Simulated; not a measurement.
Task: Charge is removed step by step from the 5s level of Ba3+, starting from [Kr] 4d10 5s2 5p5. Calculated with a radial shooting solver on a logarithmic mesh with Libxc functionals: scalar-relativistic Kohn-Sham, r2SCAN, spin-unpolarised, spherical densities, finite nucleus; meta-GGA in the generalised Kohn-Sham scheme; Fermi nuclear charge, rms radius 4.8378 fm. At the starting occupation the eigenvalue is -58.662 eV. Estimate the energy to remove one whole electron from this level, the eigenvalue at the end, and how far E(n) bends from a straight line.

Result: Delta-SCF 65.111 eV; final eigenvalue -71.677 eV; the deviation from the straight line is -1.627 eV at 0.5 electron removed, the largest on the grid computed. Slater's transition state (half an electron removed) gives 65.112 eV. Integrating minus the eigenvalue over the occupation (Janak's theorem) gives 65.131 eV. In this scalar-relativistic scheme the density is built from large components alone, so the theorem holds only approximately. The mean slope of the eigenvalue, de/dn, is 13.0 eV per electron.

Run times: 11 timed runs behind this took 0.09 to 0.11 s of wall time each (median 0.1 s), on one thread (processor not recorded).
